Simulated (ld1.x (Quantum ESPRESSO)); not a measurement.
**Po (Z = 84) TM semilocal: all-electron and pseudo phase curves**

* Element: polonium
* Generator: ld1.x (Quantum ESPRESSO) 7.5
* Type: norm-conserving Troullier–Martins (semilocal form)
* Functional: LDA (PZ)
* Relativity: scalar-relativistic
* Frozen core: [Xe] 4f14
* Valence charge: 16
* Reference configuration: 5d10 6s2 6p4
* Partial waves: 6s (bound): rc 1.85 bohr; 5d (bound): rc 1.20 bohr; 6p (bound): rc 2.10 bohr
* Local potential: the p channel
* Core correction: none

The phase is arctan(r·u′/u) with u = r·R(r), unwrapped; energies in Ry, scanned from -4 to 5 Ry. A pole is an energy at which the radial function vanishes at the test radius. The pseudo phase is shifted by a multiple of π to meet the all-electron one at the reference energy, and phase errors are pseudo minus all-electron; the curves can meet again beyond the range given. Levels narrower than the energy grid can be missing from the lists of poles.

Q: For each channel, where are the poles, and over which energies does the pseudopotential scatter like the atom?

A:

```tsv
channel	radius (bohr)	reference energy (Ry)	poles, all-electron	poles, pseudo	unbroken range about the reference energy with phases within 0.05 rad	phase error 1 Ry above the reference energy (rad)
s	2.31	-1.26	0.61	0.56	below 3.2	-0.002
p	2.31	-0.43	2.85	2.56	below 3.9	-0.009
d	2.31	-2.45	-2.25	-2.25	the whole range	-0.000
```

Phases in the p channel:

```json
{"E (Ry)": "-4.00", "all-electron": "1.313", "pseudo": "1.309"}
{"E (Ry)": "-3.52", "all-electron": "1.288", "pseudo": "1.284"}
{"E (Ry)": "-3.04", "all-electron": "1.255", "pseudo": "1.251"}
{"E (Ry)": "-2.56", "all-electron": "1.210", "pseudo": "1.205"}
{"E (Ry)": "-2.08", "all-electron": "1.142", "pseudo": "1.137"}
{"E (Ry)": "-1.60", "all-electron": "1.030", "pseudo": "1.026"}
{"E (Ry)": "-1.12", "all-electron": "0.817", "pseudo": "0.813"}
{"E (Ry)": "-0.64", "all-electron": "0.341", "pseudo": "0.340"}
{"E (Ry)": "-0.16", "all-electron": "-0.477", "pseudo": "-0.479"}
{"E (Ry)": "0.32", "all-electron": "-1.022", "pseudo": "-1.029"}
{"E (Ry)": "0.80", "all-electron": "-1.266", "pseudo": "-1.276"}
{"E (Ry)": "1.28", "all-electron": "-1.391", "pseudo": "-1.404"}
{"E (Ry)": "1.76", "all-electron": "-1.468", "pseudo": "-1.484"}
{"E (Ry)": "2.24", "all-electron": "-1.521", "pseudo": "-1.540"}
{"E (Ry)": "2.72", "all-electron": "-1.561", "pseudo": "-1.586"}
{"E (Ry)": "3.20", "all-electron": "-1.595", "pseudo": "-1.626"}
{"E (Ry)": "3.68", "all-electron": "-1.624", "pseudo": "-1.667"}
{"E (Ry)": "4.16", "all-electron": "-1.652", "pseudo": "-1.712"}
{"E (Ry)": "4.64", "all-electron": "-1.681", "pseudo": "-1.769"}
```

Run time: the run behind this took 2.4 s of wall time on one thread (processor not recorded).
